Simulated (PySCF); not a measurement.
BrCs, triplet, at the geometry of the source list (a higher spin typed on purpose: for a closed-shell molecule this is an excited state) (core potentials on Cs); PySCF with PBE/def2-SVPD, COSMO(tetrahydrofuran).

Input for PySCF:
```python
from pyscf import gto, scf, dft, solvent

mol = gto.Mole()
mol.atom = '''
    Cs   -1.00420000   -0.73990000   -0.87090000
    Br    1.00420000    0.73990000    0.87090000
'''
mol.basis = 'def2-svpd'
mol.ecp = {'Cs': 'def2-svpd'}
mol.spin = 2
mol.verbose = 4
mol.build()

mf = dft.UKS(mol)
mf.xc = 'pbe'
mf = mf.PCM()
mf.with_solvent.method = 'COSMO'
mf.with_solvent.eps = 7.4257
mf.kernel()
```

Question: Write the output that PySCF gives for this input, abridged.

Answer: 
```
PySCF version 2.14.0

[INPUT] verbose = 4
[INPUT] num. atoms = 2
[INPUT] num. electrons = 44
[INPUT] charge = 0
[INPUT] spin (= nelec alpha-beta = 2S) = 2
[INPUT] symmetry False subgroup None
[INPUT] Mole.unit = angstrom
[INPUT] Symbol           X                Y                Z      unit          X                Y                Z       unit  Magmom
[...]
nuclear repulsion = 54.7858548401916
number of shells = 26
number of NR pGTOs = 121
number of NR cGTOs = 68
basis = def2-svpd
ecp = {'Cs': 'def2-svpd'}

******** <class 'pyscf.solvent._attach_solvent.PCMUKS'> ********
method = PCMUKS
initial guess = minao
damping factor = 0
level_shift factor = 0
DIIS = <class 'pyscf.scf.diis.CDIIS'>
diis_start_cycle = 1
diis_space = 8
diis_damp = 0
SCF conv_tol = 1e-09
SCF conv_tol_grad = None
SCF max_cycles = 50
direct_scf = True
direct_scf_tol = 1e-13
number electrons alpha = 23  beta = 21
XC library pyscf.dft.libxc version 7.1.2
    S. Lehtola, C. Steigemann, M. J. T. Oliveira, and M. A. L. Marques,  SoftwareX 7, 1–5 (2018)
XC functionals = pbe
    J. P. Perdew, K. Burke, and M. Ernzerhof,  Phys. Rev. Lett. 77, 3865 (1996)
    J. P. Perdew, K. Burke, and M. Ernzerhof,  Phys. Rev. Lett. 78, 1396 (1997)
    J. P. Perdew, K. Burke, and M. Ernzerhof,  Phys. Rev. Lett. 77, 3865 (1996)
    J. P. Perdew, K. Burke, and M. Ernzerhof,  Phys. Rev. Lett. 78, 1396 (1997)
radial grids:
    Treutler-Ahlrichs [JCP 102, 346 (1995); DOI:10.1063/1.469408] (M4) radial grids

becke partition: Becke, JCP 88, 2547 (1988); DOI:10.1063/1.454033
pruning grids: <function nwchem_prune>
grids dens level: 3
symmetrized grids: False
atomic radii adjust function: <function treutler_atomic_radii_adjust>
small_rho_cutoff = 0
******** <class 'pyscf.solvent.pcm.PCM'> (In testing) ********

WARN: PCM is an experimental feature. It is still in testing.
Features and APIs may be changed in the future.

lebedev_order = 29 (302 grids per sphere)
eps = 7.4257
frozen = False
Set gradient conv threshold to 3.16228e-05
tot grids = 44136
PCM E_diel = -0.0181624075293747
Solvent Energy = -0.0181624075293747
init E= -2589.31449291628

PCM E_diel = -0.00381062549245311
Solvent Energy = -0.00381062549245311
cycle= 1 E= -2593.48465796946  delta_E= -4.17  |g|= 0.261  |ddm|= 2.29

PCM E_diel = -0.00101037830977912
Solvent Energy = -0.00101037830977912
cycle= 2 E= -2593.48447403174  delta_E= 0.000184  |g|= 0.281  |ddm|= 2.34

PCM E_diel = -0.00174244384115716
Solvent Energy = -0.00174244384115716
[...]
Solvent Energy = -0.00120626874931214
cycle= 8 E= -2593.54079456695  delta_E= -0.000287  |g|= 0.0478  |ddm|= 0.164

PCM E_diel = -0.00121669476751843
Solvent Energy = -0.00121669476751843
cycle= 9 E= -2593.54135492682  delta_E= -0.00056  |g|= 0.0401  |ddm|= 0.0372

PCM E_diel = -0.00126341785856146
Solvent Energy = -0.00126341785856146
cycle= 10 E= -2593.54241718206  delta_E= -0.00106  |g|= 0.0176  |ddm|= 0.0822

PCM E_diel = -0.00130793451778184
Solvent Energy = -0.00130793451778184
cycle= 11 E= -2593.54267556849  delta_E= -0.000258  |g|= 0.00149  |ddm|= 0.0637

PCM E_diel = -0.001306752856436
Solvent Energy = -0.001306752856436
cycle= 12 E= -2593.54267665244  delta_E= -1.08e-06  |g|= 0.00125  |ddm|= 0.00497

PCM E_diel = -0.00131100584634763
Solvent Energy = -0.00131100584634763
cycle= 13 E= -2593.54267801049  delta_E= -1.36e-06  |g|= 0.00054  |ddm|= 0.00669

PCM E_diel = -0.0013117804238827
Solvent Energy = -0.0013117804238827
cycle= 14 E= -2593.54267811996  delta_E= -1.09e-07  |g|= 0.000522  |ddm|= 0.00206

PCM E_diel = -0.00131290526064031
Solvent Energy = -0.00131290526064031
cycle= 15 E= -2593.54267827758  delta_E= -1.58e-07  |g|= 0.000481  |ddm|= 0.00334

PCM E_diel = -0.00131311543697351
Solvent Energy = -0.00131311543697351
cycle= 16 E= -2593.54267852542  delta_E= -2.48e-07  |g|= 0.000372  |ddm|= 0.00505

PCM E_diel = -0.00131854130112082
Solvent Energy = -0.00131854130112082
cycle= 17 E= -2593.54267879309  delta_E= -2.68e-07  |g|= 0.000185  |ddm|= 0.0146

PCM E_diel = -0.00131508881068778
Solvent Energy = -0.00131508881068778
cycle= 18 E= -2593.5426789985  delta_E= -2.05e-07  |g|= 0.000106  |ddm|= 0.00525

PCM E_diel = -0.00131364825016329
Solvent Energy = -0.00131364825016329
cycle= 19 E= -2593.54267907473  delta_E= -7.62e-08  |g|= 3.14e-05  |ddm|= 0.00591

PCM E_diel = -0.00131352011490083
Solvent Energy = -0.00131352011490083
cycle= 20 E= -2593.54267907839  delta_E= -3.66e-09  |g|= 1.9e-05  |ddm|= 0.000859

PCM E_diel = -0.00131320625369401
Solvent Energy = -0.00131320625369401
cycle= 21 E= -2593.542679081  delta_E= -2.61e-09  |g|= 7.18e-06  |ddm|= 0.00117

PCM E_diel = -0.00131305925300841
Solvent Energy = -0.00131305925300841
cycle= 22 E= -2593.54267908176  delta_E= -7.58e-10  |g|= 4.61e-06  |ddm|= 0.000241

PCM E_diel = -0.00131309062679102
Solvent Energy = -0.00131309062679102
Extra cycle  E= -2593.54267908183  delta_E= -7e-11  |g|= 3.12e-06  |ddm|= 4.81e-05
converged SCF energy = -2593.54267908183  <S^2> = 2.0013463  2S+1 = 3.0008974
```
